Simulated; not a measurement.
Sg IV, 103 electrons, occupied as [Rn] 5f14 6d3 (the NIST ground configuration).

All-electron calculation, Dirac Kohn-Sham, PBEsol, spin-unpolarised, spherical densities, point nucleus; open shells fill j = l - 1/2 first. Program: a radial shooting solver on a logarithmic mesh with Libxc functionals.

Energy parts (hartree):
part                        energy
total                  -40817.0478
kinetic                 55827.4409
electron-nucleus      -110733.9095
Hartree                 14709.5114
exchange-correlation     -620.0907

Orbitals (lengths in bohr, moments of r in powers of bohr; r(90%) holds 90 % of the orbital's charge):
| orbital | occ. | eigenvalue (hartree) | r(90%) |
|---|---|---|---|
| 1s1/2 | 2 | -6097.314 | 0.0204 |
| 2s1/2 | 2 | -1207.330 | 0.0715 |
| 2p1/2 | 2 | -1167.962 | 0.0610 |
| 2p3/2 | 4 | -874.2504 | 0.0775 |
| 3s1/2 | 2 | -318.7119 | 0.174 |
| 3p1/2 | 2 | -301.1199 | 0.167 |
| 3p3/2 | 4 | -230.9724 | 0.197 |
| 3d3/2 | 4 | -205.3281 | 0.175 |
| 3d5/2 | 6 | -192.5892 | 0.183 |
| 4s1/2 | 2 | -88.60266 | 0.362 |
| 4p1/2 | 2 | -80.42561 | 0.361 |
| 4p3/2 | 4 | -60.88814 | 0.418 |
| 4d3/2 | 4 | -48.63644 | 0.417 |
| 4d5/2 | 6 | -45.32033 | 0.432 |
| 4f5/2 | 6 | -29.18493 | 0.418 |
| 4f7/2 | 8 | -28.23331 | 0.426 |
| 5s1/2 | 2 | -22.24163 | 0.712 |
| 5p1/2 | 2 | -18.76686 | 0.735 |
| 5p3/2 | 4 | -13.42921 | 0.854 |
| 5d3/2 | 4 | -8.51005 | 0.936 |
| 5d5/2 | 6 | -7.73807 | 0.976 |
| 6s1/2 | 2 | -4.32575 | 1.53 |
| 6p1/2 | 2 | -3.20909 | 1.69 |
| 6p3/2 | 4 | -2.27497 | 2.05 |
| 5f5/2 | 6 | -2.14390 | 1.32 |
| 5f7/2 | 8 | -2.00775 | 1.36 |
| 6d3/2 | 3 | -1.09520 | 2.87 |
| 6d5/2 | 0 | -1.02637 | 3.02 |

The highest occupied level is 6d3/2 at -29.802 eV. Summed over all electrons, <r^2> = 51.03 bohr^2, which gives a Langevin (diamagnetic) susceptibility term of -40.4 x 10^-6 cm^3/mol.

Cost: the run behind this took 0.31 s (wall time) on one thread (processor not recorded).
